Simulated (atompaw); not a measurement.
Building the PAW (atompaw) potential for In (Z = 49) (PBE, scalar-relativistic).

```json
{"Element": "In (Z = 49)", "Generator": "atompaw 4.2.0.5", "Type": "PAW", "Functional": "PBE", "Relativity": "scalar-relativistic", "Frozen core": "[Kr] 4d10", "Valence charge": "3", "Reference configuration": "5s2 5p0.75 (charge +0.25)", "Partial waves": "5s (bound): rc 2.30 bohr; 5s channel at 0.75 Ry: rc 2.90 bohr; 5p (bound): rc 2.90 bohr; 5p channel at 1 Ry: rc 2.90 bohr; 5d channel at 0.5 Ry: rc 2.20 bohr; 5d channel at 2.8 Ry: rc 2.90 bohr", "Local potential": "ultrasoft scheme with l = 3 at 0.5 Ry, radius 2.10 bohr", "Core correction": "smooth core density matched at 1.60 bohr", "Augmentation charge": "gaussian compensation charge, radius 2.65 bohr; PAW radius 2.90 bohr; waves and projectors: custom rrkj gramschmidtortho"}
```

(1) Does this generation succeed?

## Answers

(1) No. atompaw 4.2.0.5 stopped with "atompaw: The overlap operator has at least one negative eigenvalue!": the overlap operator built from these waves and projectors is not positive definite.

The atompaw run behind this lasted 3.5 s of wall time on one thread (processor not recorded).
